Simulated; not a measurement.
Ionisation ladder of nobelium, from No LXVII to No LXXXVIII. Each ion is in the ground configuration listed by NIST, and IE = E(next ion) - E(this ion). All-electron calculation, scalar-relativistic Kohn-Sham, PBEsol, spin-polarised, spherical densities, finite nucleus; open shells are filled with parallel spins first (spin-orbit coupling, left out, can overturn this in heavy ions); Fermi nuclear charge, rms radius 5.9 fm (estimated from 0.836 A^(1/3) + 0.57 fm). Program: a radial shooting solver on a logarithmic mesh with Libxc functionals.

| species | configuration | IE, Delta-SCF (eV) | -e(HOMO) (eV) | HOMO | <r> HOMO (bohr) |
|---|---|---|---|---|---|
| No LXVII | [Kr] | 4990.7 | 4952.7 | 4p | 0.264 |
| No LXVIII | [Ar] 3d10 4s2 4p5 | 5075.2 | 5037.5 | 4p down | 0.263 |
| No LXIX | [Ar] 3d10 4s2 4p4 | 5158.3 | 5121.4 | 4p down | 0.262 |
| No LXX | [Ar] 3d10 4s2 4p3 | 5266.0 | 5227.1 | 4p up | 0.261 |
| No LXXI | [Ar] 3d10 4s2 4p2 | 5351.9 | 5313.3 | 4p up | 0.260 |
| No LXXII | [Ar] 3d10 4s2 4p1 | 5436.3 | 5398.5 | 4p up | 0.259 |
| No LXXIII | [Ar] 3d10 4s2 | 6140.2 | 6100.6 | 4s | 0.244 |
| No LXXIV | [Ar] 3d10 4s1 | ? | 6199.5 | 4s up | 0.243 |
| No LXXV | [Ar] 3d10 | 9809.0 | 9719.8 | 3d | 0.117 |
| No LXXVI | [Ar] 3d9 | ? | 9912.8 | 3d down | 0.117 |
| No LXXVII | [Ar] 3d8 | 10196.9 | 10106.8 | 3d down | 0.116 |
| No LXXVIII | [Ar] 3d7 | 10391.8 | 10301.4 | 3d down | 0.116 |
| No LXXIX | [Ar] 3d6 | 10587.0 | 10496.6 | 3d down | 0.115 |
| No LXXX | [Ar] 3d5 | 10838.1 | 10744.5 | 3d up | 0.114 |
| No LXXXI | [Ar] 3d4 | 11039.9 | 10945.8 | 3d up | 0.114 |
| No LXXXII | [Ar] 3d3 | ? | 11148.0 | 3d up | 0.113 |
| No LXXXIII | [Ar] 3d2 | 11445.5 | 11350.8 | 3d up | 0.113 |
| No LXXXIV | [Ar] 3d1 | 11648.9 | 11554.1 | 3d up | 0.112 |
| No LXXXV | [Ar] | 12857.8 | 12777.5 | 3p | 0.124 |
| No LXXXVI | [Ne] 3s2 3p5 | 13038.8 | 12959.0 | 3p down | 0.124 |
| No LXXXVII | [Ne] 3s2 3p4 | ? | 13138.2 | 3p down | 0.123 |
| No LXXXVIII | [Ne] 3s2 3p3 | 13450.4 | 13367.0 | 3p up | 0.123 |

Estimate the withheld Delta-SCF values.

Answer. No LXXIV: 6239.5 eV (NIST 6210); No LXXVI: 10002.6 eV (NIST 9860); No LXXXII: 11242.4 eV (NIST 11410); No LXXXVII: 13216.4 eV (NIST 12800).

Timing: 23 timed runs behind this took 0.12 to 0.2 s of wall time each (median 0.15 s), on one thread (processor not recorded).
